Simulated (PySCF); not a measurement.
Isomers of C4H11NO3Si.

All values: PBE0/pcSseg-1 (PySCF) at GFN2-xTB geometries, gas phase, one conformer each.

Problem. Rank by dipole moment, highest first.
A. `[CH3:1][O:2][C@@H:3]1[CH2:4][O:5][Si@:6]([CH3:7])([NH2:8])[O:9]1` with C1–O2–C3–C4 179°, O5–Si6–N8–H -50° and 91°, O2–C3–C4–O5 -97°, C3–C4–O5–Si6 -10°, C4–O5–Si6–C7 -122°, O5–Si6–O9–C3 20°
B. `[CH3:1][O:2][C@@H:3]1[CH2:4][O:5][Si@@:6]([CH3:7])([NH2:8])[O:9]1` with C1–O2–C3–C4 -179°, O5–Si6–N8–H 68° and -145°, O2–C3–C4–O5 -104°, C3–C4–O5–Si6 -7°, C4–O5–Si6–C7 116°, O5–Si6–O9–C3 15°
C. `[CH3:1][C@@H:2]([CH2:3][C:4](=[O:5])[OH:6])[O:7][SiH2:8][NH2:9]` with C1–C2–C3–C4 -70°, C2–C3–C4–O5 -24°, C3–C4–O6–H 178°, C1–C2–O7–Si8 168°, C2–O7–Si8–N9 67°
D. `[CH3:1][O:2][Si@@H:3]([NH2:4])[O:5][C@@H:6]([CH3:7])[CH:8]=[O:9]` with C1–O2–Si3–N4 59°, O2–Si3–N4–H -71° and 153°, O2–Si3–O5–C6 37°, Si3–O5–C6–C7 112°, O5–C6–C8–O9 -166°
E. `[CH3:1][NH:2][Si@@H:3]([OH:4])[O:5][C@H:6]([CH3:7])[CH:8]=[O:9]` with C1–N2–Si3–O4 42°, N2–Si3–O4–H 180°, N2–Si3–O5–C6 151°, Si3–O5–C6–C7 161°, O5–C6–C8–O9 -8°
F. `[CH3:1][O:2][SiH:3]([O:4][CH3:5])[N:6]([CH3:7])[CH:8]=[O:9]` with C1–O2–Si3–O4 -176°, O2–Si3–O4–C5 54°, O2–Si3–N6–C7 119°, Si3–N6–C8–O9 2°

Solution. D (4.47 D), E (3.43 D), C (2.50 D), F (2.19 D), B (1.98 D), A (0.61 D).

Problem. Rank by the highest IAO charge on any atom, lowest value first.
A. `[CH3:1][C@@H:2]([O:3][CH:4]=[O:5])[O:6][Si@@H:7]([CH3:8])[NH2:9]` with C1–C2–O3–C4 -152°, C2–O3–C4–O5 2°, C1–C2–O6–Si7 163°, C2–O6–Si7–C8 84°, O6–Si7–N9–H -13° and -156°
B. `[CH3:1][O:2][Si@@H:3]([NH2:4])[O:5][C@@H:6]([CH3:7])[CH:8]=[O:9]` with C1–O2–Si3–N4 59°, O2–Si3–N4–H -71° and 153°, O2–Si3–O5–C6 37°, Si3–O5–C6–C7 112°, O5–C6–C8–O9 -166°
C. `[CH3:1][N:2]([CH3:3])[SiH2:4][O:5][CH2:6][C:7](=[O:8])[OH:9]` with C1–N2–Si4–O5 162°, N2–Si4–O5–C6 159°, Si4–O5–C6–C7 -73°, O5–C6–C7–O8 9°, C6–C7–O9–H 180°
D. `[CH3:1][N:2]([CH3:3])[Si@H:4]([OH:5])[O:6][CH2:7][CH:8]=[O:9]` with C1–N2–Si4–O5 160°, N2–Si4–O5–H -45°, N2–Si4–O6–C7 171°, Si4–O6–C7–C8 -168°, O6–C7–C8–O9 -178°
E. `[CH3:1][O:2][C@@H:3]1[CH2:4][O:5][Si@@:6]([CH3:7])([NH2:8])[O:9]1` with C1–O2–C3–C4 -179°, O5–Si6–N8–H 68° and -145°, O2–C3–C4–O5 -104°, C3–C4–O5–Si6 -7°, C4–O5–Si6–C7 116°, O5–Si6–O9–C3 15°

Solution. C (+1.108 e), A (+1.249 e), D (+1.390 e), B (+1.417 e), E (+1.488 e).

Problem. Rank by the lowest IAO charge on any atom, lowest value first.
A. `[CH3:1][N:2]([CH3:3])[SiH2:4][O:5][CH2:6][C:7](=[O:8])[OH:9]` with C1–N2–Si4–O5 162°, N2–Si4–O5–C6 159°, Si4–O5–C6–C7 -73°, O5–C6–C7–O8 9°, C6–C7–O9–H 180°
B. `[CH3:1][C@@H:2]([O:3][CH:4]=[O:5])[O:6][Si@H:7]([CH3:8])[NH2:9]` with C1–C2–O3–C4 -164°, C2–O3–C4–O5 4°, C1–C2–O6–Si7 112°, C2–O6–Si7–C8 163°, O6–Si7–N9–H 173° and 36°
C. `[CH3:1][CH:2]([CH3:3])[NH:4][Si:5]([OH:6])([OH:7])[CH:8]=[O:9]` with C1–C2–N4–Si5 -88°, C2–N4–Si5–O6 -172°, N4–Si5–O6–H -76°, N4–Si5–O7–H -70°, N4–Si5–C8–O9 76°
D. `[CH3:1][O:2][SiH:3]([O:4][CH3:5])[N:6]([CH3:7])[CH:8]=[O:9]` with C1–O2–Si3–O4 -176°, O2–Si3–O4–C5 54°, O2–Si3–N6–C7 119°, Si3–N6–C8–O9 2°
E. `[CH3:1][NH:2][Si@@H:3]([OH:4])[O:5][C@@H:6]([CH3:7])[CH:8]=[O:9]` with C1–N2–Si3–O4 179°, N2–Si3–O4–H 121°, N2–Si3–O5–C6 -52°, Si3–O5–C6–C7 166°, O5–C6–C8–O9 10°
F. `[CH3:1][O:2][C@@H:3]1[CH2:4][O:5][Si@:6]([CH3:7])([NH2:8])[O:9]1` with C1–O2–C3–C4 179°, O5–Si6–N8–H -50° and 91°, O2–C3–C4–O5 -97°, C3–C4–O5–Si6 -10°, C4–O5–Si6–C7 -122°, O5–Si6–O9–C3 20°

Solution. B (-0.868 e), F (-0.852 e), E (-0.808 e), C (-0.792 e), D (-0.648 e), A (-0.626 e).

All values together:

```
                   SMILES  μ (D)  HOMO (eV)  LUMO (eV)  lowest IAO charge (e)  highest IAO charge (e)  lowest Hirshfeld charge (e)  highest Hirshfeld charge (e)
      CN(C)[Si@H](O)OCC=O   3.18      -6.65      -0.85             -0.791 (O)             +1.390 (Si)                   -0.304 (O)                   +0.469 (Si)
 C[C@@H](OC=O)O[Si@H](C)N   0.35      -7.15       0.05             -0.868 (N)             +1.247 (Si)                   -0.327 (N)                   +0.447 (Si)
      CN(C)[SiH2]OCC(=O)O   1.54      -6.19       0.10             -0.626 (O)             +1.108 (Si)                   -0.251 (O)                   +0.402 (Si)
      CC(C)N[Si](O)(O)C=O   2.62      -6.48      -1.22             -0.792 (O)             +1.481 (Si)                   -0.310 (O)                   +0.492 (Si)
       CO[SiH](OC)N(C)C=O   2.19      -7.42       0.24             -0.648 (O)             +1.402 (Si)                   -0.256 (O)                   +0.477 (Si)
CN[Si@@H](O)O[C@@H](C)C=O   3.77      -6.86      -1.14             -0.808 (O)             +1.391 (Si)                   -0.323 (O)                   +0.461 (Si)
CO[Si@@H](N)O[C@@H](C)C=O   4.47      -7.22      -0.65             -0.865 (N)             +1.417 (Si)                   -0.324 (N)                   +0.471 (Si)
CO[C@@H]1CO[Si@@](C)(N)O1   1.98      -7.51       1.19             -0.850 (N)             +1.488 (Si)                   -0.321 (N)                   +0.507 (Si)
C[C@@H](OC=O)O[Si@@H](C)N   1.91      -7.06       0.02             -0.865 (N)             +1.249 (Si)                   -0.332 (N)                   +0.443 (Si)
 C[C@@H](CC(=O)O)O[SiH2]N   2.50      -7.63       0.30             -0.857 (N)             +1.109 (Si)                   -0.311 (N)                   +0.421 (Si)
 CO[C@@H]1CO[Si@](C)(N)O1   0.61      -7.36       1.21             -0.852 (N)             +1.486 (Si)                   -0.322 (N)                   +0.507 (Si)
 CN[Si@@H](O)O[C@H](C)C=O   3.43      -6.36      -1.26             -0.803 (O)             +1.385 (Si)                   -0.320 (O)                   +0.441 (Si)
```

Conformers: `[CH3:1][N:2]([CH3:3])[Si@H:4]([OH:5])[O:6][CH2:7][CH:8]=[O:9]` with C1–N2–Si4–O5 160°, N2–Si4–O5–H -45°, N2–Si4–O6–C7 171°, Si4–O6–C7–C8 -168°, O6–C7–C8–O9 -178°; `[CH3:1][C@@H:2]([O:3][CH:4]=[O:5])[O:6][Si@H:7]([CH3:8])[NH2:9]` with C1–C2–O3–C4 -164°, C2–O3–C4–O5 4°, C1–C2–O6–Si7 112°, C2–O6–Si7–C8 163°, O6–Si7–N9–H 173° and 36°; `[CH3:1][N:2]([CH3:3])[SiH2:4][O:5][CH2:6][C:7](=[O:8])[OH:9]` with C1–N2–Si4–O5 162°, N2–Si4–O5–C6 159°, Si4–O5–C6–C7 -73°, O5–C6–C7–O8 9°, C6–C7–O9–H 180°; `[CH3:1][CH:2]([CH3:3])[NH:4][Si:5]([OH:6])([OH:7])[CH:8]=[O:9]` with C1–C2–N4–Si5 -88°, C2–N4–Si5–O6 -172°, N4–Si5–O6–H -76°, N4–Si5–O7–H -70°, N4–Si5–C8–O9 76°; `[CH3:1][O:2][SiH:3]([O:4][CH3:5])[N:6]([CH3:7])[CH:8]=[O:9]` with C1–O2–Si3–O4 -176°, O2–Si3–O4–C5 54°, O2–Si3–N6–C7 119°, Si3–N6–C8–O9 2°; `[CH3:1][NH:2][Si@@H:3]([OH:4])[O:5][C@@H:6]([CH3:7])[CH:8]=[O:9]` with C1–N2–Si3–O4 179°, N2–Si3–O4–H 121°, N2–Si3–O5–C6 -52°, Si3–O5–C6–C7 166°, O5–C6–C8–O9 10°; `[CH3:1][O:2][Si@@H:3]([NH2:4])[O:5][C@@H:6]([CH3:7])[CH:8]=[O:9]` with C1–O2–Si3–N4 59°, O2–Si3–N4–H -71° and 153°, O2–Si3–O5–C6 37°, Si3–O5–C6–C7 112°, O5–C6–C8–O9 -166°; `[CH3:1][O:2][C@@H:3]1[CH2:4][O:5][Si@@:6]([CH3:7])([NH2:8])[O:9]1` with C1–O2–C3–C4 -179°, O5–Si6–N8–H 68° and -145°, O2–C3–C4–O5 -104°, C3–C4–O5–Si6 -7°, C4–O5–Si6–C7 116°, O5–Si6–O9–C3 15°; `[CH3:1][C@@H:2]([O:3][CH:4]=[O:5])[O:6][Si@@H:7]([CH3:8])[NH2:9]` with C1–C2–O3–C4 -152°, C2–O3–C4–O5 2°, C1–C2–O6–Si7 163°, C2–O6–Si7–C8 84°, O6–Si7–N9–H -13° and -156°; `[CH3:1][C@@H:2]([CH2:3][C:4](=[O:5])[OH:6])[O:7][SiH2:8][NH2:9]` with C1–C2–C3–C4 -70°, C2–C3–C4–O5 -24°, C3–C4–O6–H 178°, C1–C2–O7–Si8 168°, C2–O7–Si8–N9 67°; `[CH3:1][O:2][C@@H:3]1[CH2:4][O:5][Si@:6]([CH3:7])([NH2:8])[O:9]1` with C1–O2–C3–C4 179°, O5–Si6–N8–H -50° and 91°, O2–C3–C4–O5 -97°, C3–C4–O5–Si6 -10°, C4–O5–Si6–C7 -122°, O5–Si6–O9–C3 20°; `[CH3:1][NH:2][Si@@H:3]([OH:4])[O:5][C@H:6]([CH3:7])[CH:8]=[O:9]` with C1–N2–Si3–O4 42°, N2–Si3–O4–H 180°, N2–Si3–O5–C6 151°, Si3–O5–C6–C7 161°, O5–C6–C8–O9 -8°.

Time and hardware: 12 timed runs behind this (PBE0/pcSseg-1 NMR shielding; inputs of 20 atoms) needed 46 s to 1.7 min of wall time each (median 59 s), on one thread of Arm Neoverse N1 or Arm Neoverse V1. The hosts were shared, so the times are rough.
